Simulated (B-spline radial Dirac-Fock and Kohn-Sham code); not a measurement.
## Two-hole binding energies of Po⁷⁺

System: Po⁷⁺, configuration [Xe] 4f14 5d9.

Calculated with a radial finite-basis atomic code, using ΔSCF Dirac-Fock with Breit, self-energy and vacuum polarisation, finite nucleus, configuration average. U is the two-hole binding energy less the two single-hole energies, the effective repulsion of the holes after relaxation. Each two-hole energy is an average over J within one jj subconfiguration.

```csv
holes,E(a) (eV),E(b) (eV),E(ab) (eV),U (eV)
1s⁻¹ 3p3/2⁻¹,93199.5,3402.0,96734.2,132.7
1s⁻¹ 3d3/2⁻¹,93199.5,2898.8,?,?
2s⁻²,17038.3,17038.3,34353.6,277.1
2p1/2⁻¹ 2p3/2⁻¹,16342.2,13914.0,30553.5,297.3
2p1/2⁻¹ 3s⁻¹,16342.2,4264.7,20723.5,116.6
2s⁻¹ 3p3/2⁻¹,17038.3,3402.0,20549.9,109.7
2s⁻¹ 3d3/2⁻¹,17038.3,2898.8,20061.2,124.1
2p3/2⁻¹ 3p1/2⁻¹,13914.0,3953.0,17990.9,123.8
2p3/2⁻¹ 3d3/2⁻¹,13914.0,2898.8,16939.0,126.2
3p1/2⁻¹ 3p3/2⁻¹,3953.0,3402.0,7436.1,81.1
3p3/2⁻²,3402.0,3402.0,6883.3,79.3
4d3/2⁻²,602.0,602.0,1242.6,38.6
4f5/2⁻¹ 4f7/2⁻¹,285.8,280.0,604.6,38.8
5p3/2⁻²,204.9,204.9,431.9,22.2
```

Problem. Give the missing two-hole energy and U.

Solution. E(ab) = 96226.8 eV and U = 128.5 eV.

Run: 70 s of CPU time on 1 thread of Neoverse-N1 (shared host), peak memory 0.55 GiB.
